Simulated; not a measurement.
Method: B3LYP-D3(BJ)/def2-TZVP run with an electronic-structure code. In this run the bonds changed from the drawn structure B1=BC1. No frequencies were computed at this level; a stability line speaks of the orbitals, not of the geometry.

Input:
```yaml
crystal:
  periodic: [false, false, false]
  atoms:
    - { symbol: B, position_ang: [1.126752, 0.097075, 0.699203] }
    - { symbol: B, position_ang: [1.125289, -0.121061, -0.698038] }
    - { symbol: C, position_ang: [-0.324403, 0.003459, -0.000071] }
    - { symbol: H, position_ang: [-0.954404, 0.892685, -0.088088] }
    - { symbol: H, position_ang: [-0.973236, -0.872157, 0.086994] }
basis:
  gaussian: { orbitals: def2-tzvp }
hamiltonian:
  xc: b3lyp
  dispersion: d3bj
relax:
  max_steps: 150
```

Output:

```
WARN dft: RAYON_NUM_THREADS=2 ignored (pool sized by the plan → 2); use --threads N
Functional definition: B3LYP
606 factors; their error is unknown
mean field evaluation 1: about -2405.8952 eV, gradient 5.8e1 eV
mean field evaluation 2: about -2393.2205 eV, gradient 8.0e1 eV
mean field evaluation 4: about -2414.8245 eV, gradient 6.2e0 eV
mean field evaluation 8: about -2414.9465 eV, gradient 3.2e-2 eV
mean field evaluation 16: about -2414.9409 eV, gradient 6.6e-4 eV
mean field evaluation 32: about -2414.9616 eV, gradient 1.9e-5 eV
mean field -2414.96159130 eV, -88.7482015606 hartree, gradient 1.4e-5 eV, S^2 0.000000; 3 other end points of the search recorded, 0 dependent functions left out
reference -2414.96180188 eV, -88.7482092992 hartree; 9, 9 occupied and 96, 96 virtual orbitals, 606 factors
relax step   1: F+E_penalty+E_count = -2415.09992048 eV  Δ(F+E_penalty+E_count) = +0.000e0 eV  max|allowed force component| = 1.981e0 eV/Å  Δτ_max = 0.0000 Å  (180 SCF iters, accepted)
these checks for a lower state are left out or cut short: starts, cluster_reference, orbital_swaps, neighbouring_geometries, increment
606 factors; their error is unknown
mean field evaluation 64: about -2415.0778 eV, gradient 2.1e-5 eV
mean field -2415.07783578 eV, -88.7524734663 hartree, gradient 2.1e-5 eV, S^2 0.000000; 1 other end points of the search recorded, 0 dependent functions left out
reference -2415.07804535 eV, -88.7524811680 hartree; 9, 9 occupied and 96, 96 virtual orbitals, 606 factors
relax step   2: F+E_penalty+E_count = -2415.21634763 eV  Δ(F+E_penalty+E_count) = -1.164e-1 eV  max|allowed force component| = 1.540e0 eV/Å  Δτ_max = 0.0451 Å  (117 SCF iters, accepted)
these checks for a lower state are left out or cut short: starts, cluster_reference, orbital_swaps, neighbouring_geometries, increment
606 factors; their error is unknown
mean field -2415.28086115 eV, -88.7599345110 hartree, gradient 1.9e-5 eV, S^2 0.000000; 1 other end points of the search recorded, 0 dependent functions left out
reference -2415.28106357 eV, -88.7599419499 hartree; 9, 9 occupied and 96, 96 virtual orbitals, 606 factors
relax step   3: F+E_penalty+E_count = -2415.42011415 eV  Δ(F+E_penalty+E_count) = -2.038e-1 eV  max|allowed force component| = 2.023e0 eV/Å  Δτ_max = 0.1930 Å  (60 SCF iters, accepted)
these checks for a lower state are left out or cut short: starts, cluster_reference, orbital_swaps, neighbouring_geometries, increment
606 factors; their error is unknown
mean field evaluation 96: about -2415.4058 eV, gradient 1.5e-5 eV
mean field -2415.40582109 eV, -88.7645267043 hartree, gradient 1.5e-5 eV, S^2 0.000000; 0 other end points of the search recorded, 0 dependent functions left out
reference -2415.40602323 eV, -88.7645341328 hartree; 9, 9 occupied and 96, 96 virtual orbitals, 606 factors
relax step   4: F+E_penalty+E_count = -2415.54470701 eV  Δ(F+E_penalty+E_count) = -1.246e-1 eV  max|allowed force component| = 1.376e0 eV/Å  Δτ_max = 0.0695 Å  (48 SCF iters, accepted)
these checks for a lower state are left out or cut short: starts, cluster_reference, orbital_swaps, neighbouring_geometries, increment
606 factors; their error is unknown
mean field -2415.74177923 eV, -88.7768729383 hartree, gradient 9.6e-6 eV, S^2 0.000000; 0 other end points of the search recorded, 0 dependent functions left out
reference -2415.74198326 eV, -88.7768804362 hartree; 9, 9 occupied and 96, 96 virtual orbitals, 606 factors
relax step   5: F+E_penalty+E_count = -2415.88327086 eV  Δ(F+E_penalty+E_count) = -3.386e-1 eV  max|allowed force component| = 1.861e0 eV/Å  Δτ_max = 0.1713 Å  (45 SCF iters, accepted)
these checks for a lower state are left out or cut short: starts, cluster_reference, orbital_swaps, neighbouring_geometries, increment
606 factors; their error is unknown
mean field -2415.71139584 eV, -88.7757563693 hartree, gradient 1.1e-5 eV, S^2 0.000000; 0 other end points of the search recorded, 0 dependent functions left out
reference -2415.71160699 eV, -88.7757641288 hartree; 9, 9 occupied and 96, 96 virtual orbitals, 606 factors
relax step   6: F+E_penalty+E_count = -2415.87178211 eV  Δ(F+E_penalty+E_count) = +1.149e-2 eV  max|allowed force component| = 2.377e0 eV/Å  Δτ_max = 0.1948 Å  (37 SCF iters, rejected (line search))
these checks for a lower state are left out or cut short: starts, cluster_reference, orbital_swaps, neighbouring_geometries, increment
606 factors; their error is unknown
mean field -2415.94604537 eV, -88.7843795805 hartree, gradient 1.9e-5 eV, S^2 0.000000; 0 other end points of the search recorded, 0 dependent functions left out
reference -2415.94625142 eV, -88.7843871525 hartree; 9, 9 occupied and 96, 96 virtual orbitals, 606 factors
relax step   7: F+E_penalty+E_count = -2416.09876778 eV  Δ(F+E_penalty+E_count) = -2.155e-1 eV  max|allowed force component| = 1.779e0 eV/Å  Δτ_max = 0.0933 Å  (33 SCF iters, accepted)
these checks for a lower state are left out or cut short: starts, cluster_reference, orbital_swaps, neighbouring_geometries, increment
606 factors; their error is unknown
mean field -2416.07322367 eV, -88.7890532967 hartree, gradient 2.2e-5 eV, S^2 0.000000; 0 other end points of the search recorded, 0 dependent functions left out
reference -2416.07343154 eV, -88.7890609358 hartree; 9, 9 occupied and 96, 96 virtual orbitals, 606 factors
relax step   8: F+E_penalty+E_count = -2416.23276230 eV  Δ(F+E_penalty+E_count) = -1.340e-1 eV  max|allowed force component| = 1.202e0 eV/Å  Δτ_max = 0.0975 Å  (32 SCF iters, accepted)
these checks for a lower state are left out or cut short: starts, cluster_reference, orbital_swaps, neighbouring_geometries, increment
606 factors; their error is unknown
mean field evaluation 128: about -2416.0810 eV, gradient 5.7e0 eV
mean field -2416.22003203 eV, -88.7944484043 hartree, gradient 1.7e-5 eV, S^2 0.000000; 0 other end points of the search recorded, 0 dependent functions left out
reference -2416.22024177 eV, -88.7944561120 hartree; 9, 9 occupied and 96, 96 virtual orbitals, 606 factors
relax step   9: F+E_penalty+E_count = -2416.37946498 eV  Δ(F+E_penalty+E_count) = -1.467e-1 eV  max|allowed force component| = 5.631e-1 eV/Å  Δτ_max = 0.1425 Å  (32 SCF iters, accepted)
these checks for a lower state are left out or cut short: starts, cluster_reference, orbital_swaps, neighbouring_geometries, increment
606 factors; their error is unknown
mean field -2416.39356952 eV, -88.8008257893 hartree, gradient 1.7e-5 eV, S^2 0.000000; 0 other end points of the search recorded, 0 dependent functions left out
reference -2416.39378185 eV, -88.8008335926 hartree; 9, 9 occupied and 96, 96 virtual orbitals, 606 factors
relax step  10: F+E_penalty+E_count = -2416.54967659 eV  Δ(F+E_penalty+E_count) = -1.702e-1 eV  max|allowed force component| = 1.104e0 eV/Å  Δτ_max = 0.1953 Å  (39 SCF iters, accepted)
these checks for a lower state are left out or cut short: starts, cluster_reference, orbital_swaps, neighbouring_geometries, increment
606 factors; their error is unknown
mean field -2416.62045926 eV, -88.8091638336 hartree, gradient 1.7e-5 eV, S^2 0.000000; 0 other end points of the search recorded, 0 dependent functions left out
reference -2416.62067428 eV, -88.8091717355 hartree; 9, 9 occupied and 96, 96 virtual orbitals, 606 factors
relax step  11: F+E_penalty+E_count = -2416.77230862 eV  Δ(F+E_penalty+E_count) = -2.226e-1 eV  max|allowed force component| = 6.923e-1 eV/Å  Δτ_max = 0.1982 Å  (37 SCF iters, accepted)
these checks for a lower state are left out or cut short: starts, cluster_reference, orbital_swaps, neighbouring_geometries, increment
606 factors; their error is unknown
mean field -2416.79847738 eV, -88.8157058789 hartree, gradient 1.7e-5 eV, S^2 0.000000; 0 other end points of the search recorded, 0 dependent functions left out
reference -2416.79869289 eV, -88.8157137986 hartree; 9, 9 occupied and 96, 96 virtual orbitals, 606 factors
relax step  12: F+E_penalty+E_count = -2416.94505026 eV  Δ(F+E_penalty+E_count) = -1.727e-1 eV  max|allowed force component| = 9.285e-1 eV/Å  Δτ_max = 0.1960 Å  (37 SCF iters, accepted)
these checks for a lower state are left out or cut short: starts, cluster_reference, orbital_swaps, neighbouring_geometries, increment
606 factors; their error is unknown
mean field evaluation 160: about -2416.8552 eV, gradient 5.6e-1 eV
mean field -2416.84832164 eV, -88.8175376216 hartree, gradient 1.6e-5 eV, S^2 0.000000; 0 other end points of the search recorded, 0 dependent functions left out
reference -2416.84854009 eV, -88.8175456495 hartree; 9, 9 occupied and 96, 96 virtual orbitals, 606 factors
relax step  13: F+E_penalty+E_count = -2416.99080621 eV  Δ(F+E_penalty+E_count) = -4.576e-2 eV  max|allowed force component| = 1.027e0 eV/Å  Δτ_max = 0.1951 Å  (37 SCF iters, accepted)
these checks for a lower state are left out or cut short: starts, cluster_reference, orbital_swaps, neighbouring_geometries, increment
606 factors; their error is unknown
mean field -2417.02070221 eV, -88.8238724908 hartree, gradient 2.4e-5 eV, S^2 0.000000; 0 other end points of the search recorded, 0 dependent functions left out
reference -2417.02091629 eV, -88.8238803579 hartree; 9, 9 occupied and 96, 96 virtual orbitals, 606 factors
relax step  14: F+E_penalty+E_count = -2417.16195617 eV  Δ(F+E_penalty+E_count) = -1.711e-1 eV  max|allowed force component| = 1.992e-1 eV/Å  Δτ_max = 0.2000 Å  (38 SCF iters, accepted)
these checks for a lower state are left out or cut short: starts, cluster_reference, orbital_swaps, neighbouring_geometries, increment
606 factors; their error is unknown
mean field -2417.04077315 eV, -88.8246100843 hartree, gradient 1.5e-5 eV, S^2 0.000000; 0 other end points of the search recorded, 0 dependent functions left out
reference -2417.04098720 eV, -88.8246179505 hartree; 9, 9 occupied and 96, 96 virtual orbitals, 606 factors
relax step  15: F+E_penalty+E_count = -2417.18146226 eV  Δ(F+E_penalty+E_count) = -1.951e-2 eV  max|allowed force component| = 2.902e-2 eV/Å  Δτ_max = 0.1336 Å  (38 SCF iters, accepted)
these checks for a lower state are left out or cut short: starts, cluster_reference, orbital_swaps, neighbouring_geometries, increment
606 factors; their error is unknown
mean field -2417.04126631 eV, -88.8246282074 hartree, gradient 1.4e-5 eV, S^2 0.000000; 0 other end points of the search recorded, 0 dependent functions left out
reference -2417.04148085 eV, -88.8246360916 hartree; 9, 9 occupied and 96, 96 virtual orbitals, 606 factors
relax step  16: F+E_penalty+E_count = -2417.18196230 eV  Δ(F+E_penalty+E_count) = -5.000e-4 eV  max|allowed force component| = 6.222e-3 eV/Å  Δτ_max = 0.0240 Å  (35 SCF iters, accepted)
606 factors; their error is unknown
mean field evaluation 192: about -2417.0411 eV, gradient 3.3e-1 eV
mean field -2417.04126631 eV, -88.8246282074 hartree, gradient 1.1e-5 eV, S^2 0.000000; 1 other end points of the search recorded, 0 dependent functions left out
reference -2417.04148085 eV, -88.8246360916 hartree; 9, 9 occupied and 96, 96 virtual orbitals, 606 factors
Total energy: -2417.18217684 eV, -88.8298065739 hartree
Atom 0 at     0.687251    -0.010199    -0.220683 Å, force     0.001286     0.001415    -0.001731 eV/Å
Atom 1 at     2.328211     0.009390    -0.760742 Å, force     0.000496    -0.002003     0.000809 eV/Å
Atom 2 at    -0.631494    -0.003450     0.206529 Å, force    -0.006221     0.001360     0.001575 eV/Å
Atom 3 at    -1.234810     0.899759     0.228006 Å, force     0.000053     0.002379    -0.000163 eV/Å
Atom 4 at    -1.149160    -0.895500     0.546891 Å, force     0.004385    -0.003150    -0.000490 eV/Å
Dipole moment:    -0.543546    -0.010443     0.179533 e Å
```

Cost: around 24 core-seconds (rough).
